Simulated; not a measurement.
Reactions of C₂H₆AlFS (`C[S][Al]([CH3])[F]`).

Isolated molecules relaxed with PBE0-D4/def2-TZVP; ΔE leaves out vibrations. CCSD(T)/CBS is the MP2 limit (def2-TZVPP, def2-QZVPP) plus CCSD(T) − MP2 in def2-TZVPP, frozen cores. This one scheme is used for every species. DFT in def2-TZVPP. def2 core potentials past Kr. For Ge, I, In, Se, Sn outer-core shells are correlated without core-valence functions, which leaves a few kJ/mol of doubt a bond. Scalar relativity is left out up to krypton. One conformer a species, not always the lowest.

| reaction | PBE0-D4 (kJ/mol) | CCSD/CBS(def2) (kJ/mol) | MP2/CBS(def2) (kJ/mol) |
| --- | --- | --- | --- |
| `C[S][Al]([CH3])[F]` + `[F][In]([F])[I]` → `[CH3][Al]([F])[I]` + `C[S][In]([F])[F]` | 4 | 5 | 3 |
| `C[S][Al]([CH3])[F]` + tetramethyl orthosilicate → `C[O][Al]([CH3])[F]` + `CO[Si](OC)(OC)SC` | 18 | 22 | 15 |
| `C[S][Al]([CH3])[F]` + `[NH2][SnH2][F]` → `C[NH][SnH2][F]` + `C[S][AlH][F]` | 91 | 90 | 94 |
| `C[S][Al]([CH3])[F]` + `FB[SeH]` → `C[Se]BF` + `[CH3][Al]([F])[SH]` | -19 | -20 | -21 |
| `C[S][Al]([CH3])[F]` + `F[Si]S` → `[CH3][Al]([F])[F]` + `CS[Si]S` | -32 | -28 | -38 |
| `C[S][Al]([CH3])[F]` + `Cl[SiH2][SnH3]` → `C[S][Al]([F])[Cl]` + `C[SiH2][SnH3]` | -62 | -65 | -64 |
| `C[S][Al]([CH3])[F]` + `[OH][GeH3]` → `[CH3][Al]([F])[O][GeH3]` + CH₃SH | -42 | -54 | -49 |
| `C[S][Al]([CH3])[F]` + `C[SiH2]O` → `CO[SiH2]C` + `[CH3][Al]([F])[SH]` | 32 | 32 | 40 |
| `C[S][Al]([CH3])[F]` + acetic acid → `COC(C)=O` + `C[S][AlH][F]` | 92 | 90 | 96 |
| `C[S][Al]([CH3])[F]` + `C[N](C)[InH2]` → `C[S][AlH][F]` + `CC[N](C)[InH2]` | 42 | 40 | 40 |

Problem. Give the CCSD(T)/CBS values in the same order. (Best estimate.)

Solution. The program gave: 5, 20, 90, -20, -31, -64, -51, 34, 90, 39 kJ/mol.

Largest T1 diagnostic: 0.017, for `C[N](C)[InH2]`.

Wall times of runs on species here (4 to 21 atoms): PBE0-D4/def2-TZVPP single point (28 runs), 0.35 to 15 s each on 2 to 8 threads, plus one NVIDIA H100 GPU for 2 of the runs; PBE0-D4/def2-TZVP vibrational analysis (23 runs), 7.5 s to 3.1 min each on 2 to 8 threads. They ran on various AMD EPYC, Arm Neoverse and Intel Xeon processors (where recorded). Some hosts and some GPUs were shared, and the program was a development build.
